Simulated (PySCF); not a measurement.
Cards and structures have been mixed up. Pair them.

Structures:
1. `C=C1[SiH2]O[Si@H]1Cl`
2. `C(/C(F)F)=C\[C@@H]1CO1`
3. `COC1=C(F)[C@@H]1F`
4. `C=CCCC(C)(C)/C=N/C`

Card P (geometry PBE0-D3(BJ)/def2-SVP):
* Rotational constants A, B, C: 1.651, 0.723, 0.581 GHz
* 13C chemical shifts (computed TMS as zero) by class (GIAO PBE0/pcSseg-1): 176.9 (1 C), 149.1 (1 C), 122.6 (1 C), 51.1 (1 C), 46.8 (1 C), 38.9 (1 C), 33.5 (1 C), 26.8 (2 C) ppm
* Dipole moment (PBE0/pcSseg-1): 1.19 D
* HOMO energy (PBE0/pcSseg-1): -7.10 eV

Card Q (geometry GFN2-xTB):
* Rotational constants A, B, C: 5.238, 0.951, 0.877 GHz
* Static isotropic polarisability (wB97X-D/def2-SVPD): 64.0 au
* Largest of the computed one-bond spin–spin couplings (means over like bonds) (B3LYP/pcJ-1, spin–dipole term left out for some pairs): 19F–13C -299.9, 19F–13C -295.9, 13C–1H +186.7, 13C–1H +185.2, 13C–1H +183.6, 13C–1H +179.1, 13C–1H +168.7, 13C–1H +165.8 Hz
* HOMO energy (wB97X-D/def2-SVPD): -9.70 eV
* Isotropic shieldings of nuclei other than C and H, by class (GIAO PBE0/pcSseg-1): 312 (1 O), 303 (1 F), 326 (1 F) ppm

Card R (geometry GFN2-xTB):
- Rotational constants A, B, C: 3.048, 1.462, 1.123 GHz
- Static isotropic polarisability (wB97X-D/def2-SVPD): 86.3 au
- Dipole moment (wB97X-D/def2-SVPD): 2.45 D
- 13C chemical shifts (computed TMS as zero) by class (GIAO PBE0/pcSseg-1): 171.6 (1 C), 150.6 (1 C) ppm
- Isotropic shieldings of nuclei other than C and H, by class (GIAO PBE0/pcSseg-1): 240 (1 O), 350 (1 Si), 360 (1 Si), 866 (1 Cl) ppm
- HOMO energy (wB97X-D/def2-SVPD): -9.70 eV

Card S (geometry GFN2-xTB):
- Rotational constants A, B, C: 3.777, 1.956, 1.362 GHz
- Static isotropic polarisability (wB97X-D/def2-SVPD): 52.1 au
- Strongest line among the 8 lowest singlet transitions (TDDFT wB97X-D/def2-SVPD): S2 at 7.40 eV (168 nm, f = 0.146)
- Point group: C1
- HOMO energy (wB97X-D/def2-SVPD): -9.25 eV
- Largest of the computed one-bond spin–spin couplings (means over like bonds) (B3LYP/pcJ-1, spin–dipole term left out for some pairs): 19F–13C -516.0, 19F–13C -320.3, 13C–1H +223.5, 13C–1H +151.0 (×3), 13C–13C +80.2, 17O–13C +36.5, 13C–13C +26.6, 17O–13C +21.1 Hz

Species are written as SMILES; each is one conformer at its optimised geometry, gas phase, non-relativistic unless stated; the electronic structure was computed with PySCF and density fitting. NMR classes are plain means over equivalent atoms (diastereotopic ones count apart unless rotation or inversion swaps them), as if these changed places fast.

Task: Which card belongs to which structure?

Result: P = 4, Q = 2, R = 1, S = 3. What ties each card to its structure:
- 1 (card R), C2H5ClOSi2, monoisotopic mass 136.0 u, 6 heavy atoms: 2 C in 2 classes; the least shielded carbon (171.6 ppm) is a fully substituted alkene carbon; an asymmetric top with C = 1.123 GHz; polarisability 86.3 au for 70 electrons, the largest shown; dipole 2.45 D.
- 2 (card Q), C5H6F2O, monoisotopic mass 120.0 u, 8 heavy atoms: an asymmetric top with C = 0.877 GHz; polarisability 64.0 au for 62 electrons.
- 3 (card S), C4H4F2O, monoisotopic mass 106.0 u, 7 heavy atoms: an asymmetric top with C = 1.362 GHz, the highest such constant on the cards; polarisability 52.1 au for 54 electrons, the smallest shown.
- 4 (card P), C9H17N, monoisotopic mass 139.1 u, 10 heavy atoms: 9 C in 8 classes; the least shielded carbon (176.9 ppm) is an imine carbon; an asymmetric top with C = 0.581 GHz, the lowest such constant on the cards; dipole 1.19 D.

Wall time of the runs: PBE0/pcSseg-1 NMR shielding (3 runs, 11 to 27 atoms), 20 to 65 s each; TDDFT wB97X-D/def2-SVPD (3 runs, 11 to 14 atoms), 30 to 62 s each; B3LYP/pcJ-1 indirect spin-spin coupling (2 runs, 11 to 14 atoms), 28 to 80 s each; PBE0-D3(BJ)/def2-SVP geometry optimisation (27 atoms), 3.6 min. They ran on one thread of Intel Xeon (where recorded). The times give a sense of scale, and aren't a controlled comparison. Some hosts were shared with other jobs, which can slow a run.
